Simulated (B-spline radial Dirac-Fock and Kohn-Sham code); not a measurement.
## Ionisation of each subshell: Ra³⁰⁺

System: the Ra³⁰⁺ ion in the configuration [Kr] 4d10 4f12; nuclear rms radius 5.7211 fm (A = 226).

The computed values come from a B-spline atomic structure program: Dirac-Fock (average of configuration) total-energy differences with a finite nucleus, the Breit interaction including its frequency dependence, and self-energy and vacuum-polarisation corrections. Correlation energy is missing from these numbers. Energies are counted from the vacuum level.

All terms are in eV, carry their sign (relaxation lowers the binding energy) and add up to the binding energy; ⟨r⟩ is the mean radius of the orbital in the initial state.

```csv
subshell,−ε (Koopmans),relaxation,Breit,QED,binding energy,⟨r⟩ (bohr)
1s,105574.5,-83.07,-410.77,-218.83,104861.8,0.015
2s,20303.4,-43.75,-50.11,-35.25,20174.3,0.060
2p1/2,19556.8,-49.05,-82.76,-2.09,19422.9,0.049
2p3/2,16475.0,-43.97,-45.88,-4.42,16380.8,0.059
3s,5778.5,-19.16,-10.10,-8.36,5740.9,0.157
3p1/2,5441.8,-20.49,-16.86,-0.77,5403.7,0.148
3p3/2,4729.7,-17.93,-8.85,-1.21,4701.7,0.165
3d3/2,4193.8,-21.08,-7.68,0.54,4165.6,0.143
3d5/2,4047.1,-20.20,-5.17,0.17,4021.9,0.148
4s,2088.5,-4.17,-2.65,-2.28,2079.4,0.339
4p1/2,1937.4,-4.30,-4.30,-0.20,1928.6,0.338
4p3/2,1746.7,-3.38,-2.13,-0.32,1740.9,0.369
4d3/2,1502.6,-3.63,-1.63,0.13,1497.5,0.364
4d5/2,1466.1,-3.34,-1.01,0.03,1461.7,0.374
4f,1147.0,-3.87,-0.22,0.09,1143.0,0.362
```

For the deepest level, K (1s), the Breit terms make up -0.392 % of the binding energy, QED -0.209 % and orbital relaxation -0.079 %.

Going to the tabulated ground configuration of the next ion removes an electron from N6,7 (4f), computed at 1143.0 eV. NIST lists 1110 ± 60 eV as the ionisation energy of this species (theoretical), -33.02 eV from the computed value, within the stated uncertainty.
